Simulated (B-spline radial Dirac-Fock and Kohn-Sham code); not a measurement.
## X-ray emission lines of Bk²⁴⁺

System: berkelium as Bk²⁴⁺, configuration [Xe] 4f14 5d5.

These are calculated numbers from a radial finite-basis atomic code; the model is Dirac-Fock energy differences between relaxed states, corrected for Breit and QED terms. A line energy is the difference of two single-hole energies; the list is a selection of electric-dipole transitions between resolved j subshells. The model has no electron correlation.

```csv
line,energy (keV),wavelength (Å)
K-O3,131.381,0.094370
K-O2,131.291,0.094434
Kβ2',130.321,0.095137
Kβ2'',130.004,0.095369
Kβ1,126.573,0.097955
Kβ3,125.409,0.098864
Kα1,112.116,0.11059
Kα2,107.179,0.11568
Lγ4,25.097,0.49402
L1-O2,25.007,0.49579
Lγ3,24.037,0.51580
L2-O1,24.029,0.51597
```
